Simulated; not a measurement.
Th, configuration [Rn] 6d2 7s1 7p1 (not the ground configuration). All-electron calculation, Dirac Kohn-Sham, PBE, spin-unpolarised, spherical densities, finite nucleus; open shells are shared between the two j in proportion to 2j + 1; Fermi nuclear charge, rms radius 5.7848 fm. Program: a radial shooting solver on a logarithmic mesh with Libxc functionals.

Spin-orbit splittings of the eigenvalues, e(l+1/2) - e(l-1/2), with zeta = 2 splitting/(2l+1) and mean radii in bohr:

| shell | occ. | splitting (eV) | zeta (eV) | <r> j=l-1/2 | <r> j=l+1/2 |
|---|---|---|---|---|---|
| 2p | 6 | 3433 | 2288 | 0.04746 | 0.05741 |
| 3p | 6 | 786.1 | 524.1 | 0.1430 | 0.1610 |
| 3d | 10 | 161.4 | 64.54 | 0.1390 | 0.1443 |
| 4p | 6 | 202.6 | 135.1 | 0.3303 | 0.3663 |
| 4d | 10 | 37.48 | 14.99 | 0.3643 | 0.3752 |
| 4f | 14 | 9.555 | 2.730 | 0.3676 | 0.3731 |
| 5p | 6 | 46.40 | 30.93 | 0.7288 | 0.8077 |
| 5d | 10 | 6.834 | 2.733 | 0.9135 | 0.9419 |
| 6p | 6 | 7.844 | 5.230 | 1.718 | 1.940 |
| 6d | 2 | 0.5555 | 0.2222 | 2.969 | 3.126 |
| 7p | 1 | 0.6568 | 0.4378 | 5.144 | 5.935 |

Time and hardware: the run behind this took 0.18 s on one thread (processor not recorded).
